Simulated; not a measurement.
# Reading a saddle point

A first-order saddle point of Si$_{4}$H$_{12}$ClOF, singlet, PBE0-D4/def2-TZVP, with one imaginary mode of 1126i cm⁻¹:

```
19
angstrom
Si -0.6678 -0.0943 -0.3049
Si 1.2578 1.1591 -1.3044
Si -1.9709 -0.0662 1.6376
Si -0.2935 -2.0764 -1.4865
F -1.5350 0.8698 -1.3311
H 1.2238 0.5582 1.8641
Cl 0.9692 -1.2736 1.3323
H 0.6492 1.1743 0.4275
O 1.1123 1.5340 1.6088
H 2.6185 0.7387 -0.8923
H 0.9165 0.6254 -2.6429
H 1.1569 2.6419 -1.3065
H -3.2574 0.6316 1.3608
H -2.2432 -1.4819 1.9887
H -1.2834 0.6183 2.7586
H -0.7468 -3.2264 -0.6660
H 1.1535 -2.2035 -1.7978
H -1.0546 -2.0445 -2.7677
H 1.9950 1.9158 1.5218
```

Basis: def2-TZVPP and def2-QZVPP; cores frozen in the correlated methods. Extrapolation: Hartree–Fock as exp(−7.88 √X), correlation as X^−2.97.

Problem. Which contacts change along the imaginary mode, and what lies on either side? (A judgement: the text doesn't fix the answer.)

Solution. By the calculation: The step is Si₄H₉F ([F][Si]([SiH3])([SiH3])[SiH3]) + HCl + H₂O → Si₃H₆ClF ([F][Si]([SiH3])([SiH3])[Cl]) + SiH₄ + H₂O, with the molecules in contact on both sides. Shortening one way: Si1–Cl7, Si2–H8, H6–O9; lengthening the same way: Si1–Si2, H6–Cl7, H8–O9.
```json
{"pair": "Si1–Cl7", "one side (Å)": "3.38", "saddle (Å)": "2.60", "other side (Å)": "2.07"}
{"pair": "Si2–H8", "one side (Å)": "4.20", "saddle (Å)": "1.84", "other side (Å)": "1.48"}
{"pair": "H6–O9", "one side (Å)": "1.66", "saddle (Å)": "1.01", "other side (Å)": "0.96"}
{"pair": "Si1–Si2", "one side (Å)": "2.36", "saddle (Å)": "2.51", "other side (Å)": "4.52"}
{"pair": "H6–Cl7", "one side (Å)": "1.33", "saddle (Å)": "1.92", "other side (Å)": "3.48"}
{"pair": "H8–O9", "one side (Å)": "0.96", "saddle (Å)": "1.32", "other side (Å)": "2.93"}
```

Problem. Which side is lower, and how far does the saddle lie above each? (Judge from chemistry; the value comes from the calculation.)

Solution. Computed: The side with Si1–Cl7, Si2–H8, H6–O9 short is lower by 21.19 kcal/mol; the saddle lies 58.34 kcal/mol above it and 37.15 kcal/mol above the other (CCSD(T) at an estimated basis limit (MP2 extrapolated from triple and quadruple zeta, plus CCSD(T) − MP2 in triple zeta); electronic energies).

The T1 diagnostic stays at or below 0.014.

Labels in which every atom is bracketed show which atoms are joined, not bond orders.

For scale, one of the runs: CCSD(T)/def2-TZVPP, 440 basis functions, launched by `dft run in.yaml --threads 4 --pin off --events-out ev --progress --plain --max-ram 66560MiB --backend cuda --devices 0, --max-vram 37GiB`. The run took 46 s on 4 CPU threads of an AMD EPYC 7R13 and a share of one NVIDIA H100 (shared host), with 1.8 GiB of host memory at its peak.
